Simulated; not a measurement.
Computed with an electronic-structure code on PBE0-D4/def2-TZVP structures; ΔE is electronic, products minus reactants. CCSD(T)/CBS adds triple-zeta CCSD(T) − MP2 to the extrapolated MP2 energy (def2 sets, frozen cores). This one scheme is used for every species. Functionals use def2-TZVPP. HSE06 is defined as in plane-wave codes. def2 core potentials past Kr. For Hf, Te outer-core shells are correlated without core-valence functions, which leaves a few kJ/mol of doubt a bond. One conformer a species, not always the lowest.

Consider the ligand exchange at the Hf–O bond: `C[O][Hf]([Cl])([Cl])[Cl]` + `C=CC[TeH]` → `C=CC[Te][Hf]([Cl])([Cl])[Cl]` + CH₃OH.

(1) Is it downhill or uphill in electronic energy at CCSD(T)/CBS, and by how much? (Estimate.)

(2) What do these levels give: LDA (SPW92), r2SCAN-D4, PBE0-D4, BHLYP-D4, PBE-QIDH, r2SCAN, PBE0, HSE06, HF/def2-SVP, MP2/def2-SVP, CCSD/def2-SVP, CCSD(T)/def2-SVP? (An estimate is asked.)

Largest T1 diagnostic among the species: 0.014.

Results:

(1) Computed: Uphill: ΔE = +28.6 kJ/mol.

(2) The calculation gave: LDA (SPW92) 24.3, r2SCAN-D4 38.6, PBE0-D4 28.9, BHLYP-D4 43.3, PBE-QIDH 24.2, r2SCAN 42.2, PBE0 42.2, HSE06 41.7, HF/def2-SVP 89.9, MP2/def2-SVP 44.6, CCSD/def2-SVP 66.4, CCSD(T)/def2-SVP 57.6 kJ/mol.

In def2-TZVPP, CCSD(T) changes the Hartree–Fock value by −50.5 kJ/mol (the triples alone add −11.7 kJ/mol) and MP2 changes it by −71.0 kJ/mol. From r2SCAN to r2SCAN0 (25 % exact exchange), in def2-TZVPP and without D4, ΔE moves by −4.2 kJ/mol. Leaving LDA and LC-ωPBE aside and taking each functional with its dispersion term where it has one, the values, not all of them listed here, spread over 37.5 kJ/mol, from PBE-QIDH to CAM-B3LYP-D4. LDA lies −23.5 kJ/mol from PBE without D4.

Wall times of runs on species here (6 to 13 atoms): BHLYP-D4/def2-TZVPP single point (4 runs), 1.3 to 14 s each on 2 to 4 threads, plus one NVIDIA H100 GPU for one of the runs; PBE0-D4/def2-TZVP vibrational analysis (3 runs), 29 s to 4.4 min each on 2 to 4 threads, plus one NVIDIA H100 GPU for one of the runs. The processor was AMD EPYC 7R13 (where recorded). Some hosts and some GPUs were shared, and the program was a development build.
